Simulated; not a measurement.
Results of a calculation; reference values are marked as such.
Spin polarisation of the 5f9 shell in the californium ion Cf3+. Start: [Rn] 5f(up 4.5, down 4.5); electrons of 5f are moved from spin down to spin up, other shells keep equal spins. Level of theory: scalar-relativistic Kohn-Sham, LDA (Slater exchange, Perdew-Wang correlation), spin-polarised, spherical densities, finite nucleus; Fermi nuclear charge, rms radius of each element as measured or else 0.836 A^(1/3) + 0.57 fm (a radial shooting solver on a logarithmic mesh with Libxc functionals).

moment (Bohr magnetons),E - E(0) (eV),e(5f up) (eV),e(5f down) (eV),6p down minus up (eV),6s down minus up (eV),5d down minus up (eV)
0,0.000,-33.128,-33.128,0.000,0.000,0.000
1,-0.139,-33.397,-32.842,0.364,0.504,0.582
2,-0.555,-33.650,-32.539,0.729,1.008,1.164
3,-1.249,-33.886,-32.219,1.096,1.515,1.747
4,-2.222,-34.105,-31.881,1.464,2.023,2.330
5,-3.473,-34.308,-31.525,1.834,2.535,2.914

At moment 5 the spin-polarisation energy is -3.473 eV and the 5f exchange splitting 2.783 eV, that is 0.557 eV per Bohr magneton; E = -I m^2/4 would give I = 0.556 eV.

Time and hardware: 6 timed runs behind this took 0.41 to 0.48 s of wall time each (median 0.44 s), on one thread (processor not recorded).
